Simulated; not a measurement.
Species: neutral livermorium. Configuration: [Rn] 5f14 6d10 7s2 7p4 (a chosen configuration; the ground configuration is not known). Calculated with a radial shooting solver on a logarithmic mesh with Libxc functionals: scalar-relativistic Kohn-Sham, LDA (Slater exchange, Perdew-Wang correlation), spin-polarised, spherical densities, point nucleus; open shells are filled with parallel spins first (spin-orbit coupling, left out, can overturn this in heavy ions).

Radial electron density D(r) = 4 pi r^2 rho(r):

r (bohr),D(r) (e/bohr),spin D(r)
0.001328,113.3,-0.000134
0.001558,126.8,-0.000132
0.001829,140.4,-0.000118
0.002146,153.8,-0.0000856
0.002518,166.2,-0.0000257
0.002955,176.8,0.0000755
0.003468,184.7,0.000237
0.00407,189.2,0.000486
0.004776,189.7,0.000857
0.00556,186.2,0.00136
0.006524,178.8,0.00211
0.007656,169.2,0.00312
0.008985,159.7,0.00445
0.01054,153.7,0.00610
0.01237,154.5,0.00800
0.01452,164.7,0.00995
0.01704,184.2,0.0116
0.02,209.4,0.0122
0.02347,232.9,0.0114
0.02754,246.0,0.00857
0.03232,242.8,0.00409
0.03792,224.9,-0.000512
0.0445,203.4,-0.00260
0.05222,194.0,0.000377
0.06129,205.7,0.00844
0.07192,230.7,0.0170
0.0844,246.5,0.0188
0.09904,234.3,0.0105
0.1162,200.1,0.00000109
0.1364,172.9,0.00232
0.1601,174.6,0.0204
0.1878,191.5,0.0337
0.2204,187.9,0.0211
0.2587,150.6,-0.0000435
0.3035,105.1,0.0125
0.3562,82.56,0.0547
0.418,82.92,0.0624
0.4906,83.34,0.0139
0.5757,71.22,-0.00650
0.6756,53.16,0.0699
0.7928,38.82,0.163
0.9229,30.22,0.144
1.083,23.60,0.0176
1.271,17.62,-0.0460
1.492,12.36,0.102
1.75,8.294,0.426
2.054,5.466,0.745
2.41,3.594,0.897
2.829,2.344,0.837
3.319,1.471,0.634
3.895,0.8475,0.394
4.571,0.4280,0.200
5.364,0.1817,0.0813
6.295,0.06254,0.0258
7.387,0.01691,0.00620
8.669,0.003479,0.00107
10.17,0.0005275,0.000124

D(r) has 5 maxima, at r = 0.00448, 0.0289, 0.0858, 0.200, 0.460 bohr, and minima at 0.0112, 0.0518, 0.145, 0.380 bohr, inside which lie 1.76, 10.38, 30.13, 62.94 electrons.

Run time: the run behind this took 0.57 s of wall time on one thread of Arm Neoverse N1. The host was shared, so the time is rough.
